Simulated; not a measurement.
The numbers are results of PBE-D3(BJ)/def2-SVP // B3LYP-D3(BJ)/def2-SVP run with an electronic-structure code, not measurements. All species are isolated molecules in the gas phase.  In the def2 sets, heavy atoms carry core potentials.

Reference species: adamantane-like cage (HSn)3(methylSn)O6 (neutral, multiplicity 1).

```json
{
  "HOMO–LUMO gap": "3.76 eV",
  "HOMO": "-6.33 eV",
  "LUMO": "-2.57 eV",
  "dipole_moment": "1.50 D"
}
```

After one change: the HOMO–LUMO gap falls by 0.03 eV; the HOMO increases by 0.08 eV; the LUMO rises by 0.05 eV; the dipole moment rises by 0.68 D.

**Question.** What was changed between the two runs? The new species is one of these.
A. adamantane-like cage (HSn)3(isopropylSn)O6
B. adamantane-like cage (HSn)3(vinylSn)O6
C. adamantane-like cage (HSn)3(2,2,2-trifluoroethylSn)O6
D. adamantane-like cage (HSn)3(trifluoromethylSn)O6

**Answer.** A, adamantane-like cage (HSn)3(isopropylSn)O6
